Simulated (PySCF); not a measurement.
**Structure from NMR data**

The spectra below were simulated for a compound C6H8O.

¹H NMR (500 MHz, computed): δ 4.65 (d, J = 3.9 Hz, 1H), 4.20 (d, J = 3.9 Hz, 1H), 3.65 (s, 3H), 2.12 (s, 3H).

¹³C{¹H} NMR (computed): δ 154.5 (C), 94.2 (CH2), 92.2 (C), 83.4 (C), 55.7 (CH3), 5.2 (CH3).

PySCF calculation with couplings computed with B3LYP/pcJ-1 (without the spin–dipole term), structure optimised with GFN2-xTB and shieldings: GIAO PBE0/pcSseg-1; no relativistic terms, equivalent nuclei averaged, isolated molecule, one conformer.

Referencing at the same level of theory: ¹H (σref 31.72), ¹³C (σref 186.93) against TMS.

Problem. Which candidate is it?
A. C=C1C=C1OCC
B. C=C=C=CCOC
C. CCc1ccco1
D. C=C(C#CC)OC

Solution. D. 

- Rings plus π bonds: 3 (no ring in the answer).
- 6 carbon signals for 6 carbons: no two carbons are equivalent.
- Carbon types of the structure: 3 × C, 1 × CH2, 2 × CH3, which accounts for all hydrogens.
- δC 154.5: alkene carbon bearing oxygen; an sp2 carbon further deshielded by the attached heteroatom.
- δC 94.2: β carbon of an enol-ether or enamine type C=C; the O or N lone pair pushes π density onto this β carbon and shields it.
- δC 92.2, 83.4: alkyne carbon; the triple bond shields along its axis, which puts it between sp3 and sp2 carbons.
- δC 5.2: propargylic methyl carbon; aliphatic region, no heteroatom directly attached.
- δH 4.65, 4.20: hydrogen on a β carbon of an enol-ether or enamine type C=C; lone-pair donation from O or N shields it, upfield of ordinary alkene protons.
- The protons at 4.20 and 4.65 share a coupling of 3.9 Hz (geminal).

The others: C=C=C=CCOC has carbons computed at 186.0, 176.8, 121.3, 99.7, 79.8, 61.0, with a different DEPT pattern; CCc1ccco1 would give 5 signals for carbon-bound and other non-exchanging H, not 4; C=C1C=C1OCC would give 5 signals for carbon-bound and other non-exchanging H, not 4.

Splittings below 1 Hz are ignored in the labels, and close J values are merged. Shifts are as computed. Against solution values, carbons near 30 ppm lie about +3 ppm off and those near 130 ppm about +5 ppm. Of 1211 compounds with measured shifts, 218 miss one by over three times the rms of a fit or turn the order of signals round; such compounds aren't used in these exercises.

Wall time of the runs with 15 atoms in the input: PBE0/pcSseg-1 NMR shielding (4 runs), 15 to 24 s each; B3LYP/pcJ-1 indirect spin-spin coupling, 55 s. They ran on one thread of Arm Neoverse V2 (where recorded). Each time covers all that its run computed. Some hosts were shared with other jobs, which can slow a run.
